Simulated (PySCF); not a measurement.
Input for PySCF:
```python
from pyscf import gto, scf

mol = gto.Mole()
mol.atom = '''
    C     0.04677316    0.70471225   -0.20454313
    C     1.51515190    0.66822849   -0.06284299
    Cl   -0.86044375   -0.68577280    0.14716918
    H    -0.45045613    1.44149208   -0.80844228
    H     1.90236896    1.68339302    0.00115825
    H     1.80467594    0.11434297    0.82910532
    H     1.99940461    0.18126514   -0.91938050
'''
mol.basis = 'aug-cc-pvdz'
mol.spin = 1
mol.verbose = 4
mol.build()

mf = scf.UHF(mol)
mf.kernel()
```

### Question
What does this run give for the dipole moment, nuclear repulsion energy, total energy, HOMO energy, number of basis functions?

### Answer

```
Property                          Value
-------------------------  ------------
dipole moment                    1.78 D
nuclear repulsion energy     95.6931 Eh
total energy               -537.5352 Eh
HOMO energy                    -9.33 eV
number of basis functions           109
```

These values belong to the state on which the SCF converged, which isn't shown to be the lowest.
